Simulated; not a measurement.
The gradient vanishes at this geometry of [NH4]+ (point group D4h).

```xyz
5

N      0.0000     0.0000     0.0000
H      1.0432     0.0000     0.0000
H      0.0000     1.0432     0.0000
H     -1.0432     0.0000     0.0000
H      0.0000    -1.0432     0.0000
```
Charge +1, spin multiplicity 1.

Question: Is this stationary point a minimum or a saddle point for frozen-core CCSD(T)/def2-TZVP, restricted? Give the evidence from the Hessian.

Answer: Saddle of order 4, 2851i, 850i, 234i, 234i cm⁻¹. Modes (cm⁻¹): 2851i, 850i, 234i, 234i, 1665, 3024, 3198, 3394, 3394. The 2851i mode moves mainly H2, H3, H4, H5. Stepping along it and relaxing lowers the energy by 493.7 kJ/mol: the bonds are kept, in a shape that is tetrahedral (that point against this one: sorted bond angles differing by up to 71°), and the point group is then Td (minimum).
